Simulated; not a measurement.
Breaking the Be1–Br3 bond in BeBrCl (SMILES [Cl][Be][Br]) (multiplicity 1 held, fragments rigid). Energies count from the point at 1.957 Å.
Geometry at that point (charge 0, multiplicity 1):
```xyz
3

Be     0.000     0.000    -0.676
Cl     0.000     0.000    -2.479
Br     0.000     0.000     1.281
```

Restricted levels (R-, RO-) in cc, def2 and unpolarised 6-31G sets keep to the state of the molecule at rest. U- levels take the lowest unrestricted solution at each point, which mixes spins at long bonds. Active spaces are followed from a long bond inwards. Curves can end on different states.

Frozen-core correlation. Filled d and f shells under p-block atoms count as core.

Codes used: unnamed code (Gaussian orbitals). Each number belongs to the level named beside it.

```json
[
 {"level": "U-PBE/def2-TZVPPD", "energy at R = 6.263 Å (eV)": "4.733"},
 {"level": "U-B3LYP/def2-TZVPPD", "energy at R = 6.263 Å (eV)": "4.791"},
 {"level": "R-MP2/def2-TZVPPD", "energy at R = 6.263 Å (eV)": "[?]"},
 {"level": "U-MP2/def2-TZVPPD", "energy at R = 6.263 Å (eV)": "4.900"},
 {"level": "R-CCSD/def2-TZVPPD", "energy at R = 6.263 Å (eV)": "5.487"},
 {"level": "U-CCSD/def2-TZVPPD", "energy at R = 6.263 Å (eV)": "4.723"},
 {"level": "CASSCF(6,4)/def2-TZVPPD", "energy at R = 6.263 Å (eV)": "[?]"},
 {"level": "SC-NEVPT2 on CASSCF(6,4)/def2-TZVPPD", "energy at R = 6.263 Å (eV)": "4.866"},
 {"level": "FIC-MRCISD+Q on CASSCF(6,4)/def2-TZVPPD", "energy at R = 6.263 Å (eV)": "4.763"}
]
```

**Question.** Complete the blanks.

**Answer.** 
- R-MP2/def2-TZVPPD, energy at R = 6.263 Å (eV): 5.857
- CASSCF(6,4)/def2-TZVPPD, energy at R = 6.263 Å (eV): 4.241

At this distance R-CCSD (5.487 eV) and R-MP2 (5.857 eV) end too high, well above U-CCSD (4.723 eV) and FIC-MRCISD+Q (4.763 eV): this is a failure of these methods on a closed-shell reference at a broken bond, not the bond's true energy.

Doubts at one or more of the structures used: a spin-contaminated determinant (U-PBE/def2-TZVPPD, U-B3LYP/def2-TZVPPD, U-MP2/def2-TZVPPD, U-CCSD/def2-TZVPPD); a restricted determinant that unrestricted orbitals would lower (R-MP2/def2-TZVPPD, R-CCSD/def2-TZVPPD); other coupled-cluster roots lie near (R-CCSD/def2-TZVPPD); T1 above 0.05 (R-CCSD/def2-TZVPPD); active orbitals that take no part (CASSCF(6,4)/def2-TZVPPD, SC-NEVPT2 on CASSCF(6,4)/def2-TZVPPD, FIC-MRCISD+Q on CASSCF(6,4)/def2-TZVPPD).

The program is an electronic-structure code.
